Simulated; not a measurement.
# A rate constant, worked out

An elementary step of GeNH$_{5}$O, singlet (GeNH₅O ([NH2][GeH2][OH]) → GeH₂O ([O][GeH2]) + NH₃ (still joined by a long Ge–N bond); Ge–N, O–H broken or loosened, N–H formed or tightened). The start structure is the reactant molecule, and the electronic barrier above it is 1.757 eV by CCSD(T) at an estimated basis limit (MP2 extrapolated from triple and quadruple zeta, plus CCSD(T) − MP2 in triple zeta). Program: an electronic-structure code. Basis: def2-TZVPP and def2-QZVPP. Cores are frozen in the correlated methods. Filled d shells of the heavier atoms are correlated. The def2 sets are not built for correlating such inner shells, so the correlated values are less sure here. Extrapolation: Hartree–Fock as exp(−7.88 √X), correlation as X^−2.97. Harmonic wavenumbers at PBE0-D4/def2-TZVP, in cm⁻¹:

Start: 170, 195, 325, 484, 524, 664, 704, 713, 790, 873, 915, 952, 1578, 2145, 2159, 3577, 3675, 3886.

Saddle: 1206i, 364, 419, 460, 575, 678, 757, 782, 857, 875, 899, 1512, 1540, 1975, 2113, 2125, 3527, 3631.

Problem. Work out the transition-state-theory rate constant at 500 K from these numbers alone (harmonic vibrations; rotation, path degeneracy and anharmonicity left out), and the Wigner tunnelling factor. Use 1 cm⁻¹ = 1.2398 × 10⁻⁴ eV and k_B = 8.617 × 10⁻⁵ eV/K.

Solution. Zero-point energies, half the sums: start 24329/2 cm⁻¹ = 1.5082 eV; saddle, real modes only, 23089/2 cm⁻¹ = 1.4313 eV.
Barrier with zero-point energy: 1.757 + 1.4313 − 1.5082 = 1.6801 eV.
k_BT = 0.04309 eV, so the barrier is 38.99 k_BT.
Vibrational partition functions from the zero-point level, ln q = −Σ ln(1 − exp(−hν/k_BT)): start 3.618, saddle 1.978.
k = (k_BT/h) exp(ln q‡ − ln q) exp(−E0/k_BT), with log₁₀(k_BT/h in s⁻¹) = 13.02: log₁₀ k = 13.02 + (-1.640 − 38.99)/2.3026 = -4.63, so k ≈ 2 × 10^(-5) s⁻¹.
Wigner factor: 1 + (hν‡/k_BT)²/24 = 1 + (3.47)²/24 = 1.50. A change of 1 kcal/mol (0.043 eV) in the barrier would change k by a factor of 2.7 at this temperature.

No T1 diagnostic of these runs exceeds 0.018.

Labels in which every atom is bracketed show which atoms are joined, not bond orders.

For scale, one of the runs: CCSD(T)/def2-TZVPP, 180 basis functions, launched by `dft run in.yaml --threads 4 --pin off --events-out ev --progress --plain --max-ram 9574MiB`. Hardware: 4 CPU threads of an Arm Neoverse V1, shared host. Wall time 42 s; peak host memory 1.8 GiB.
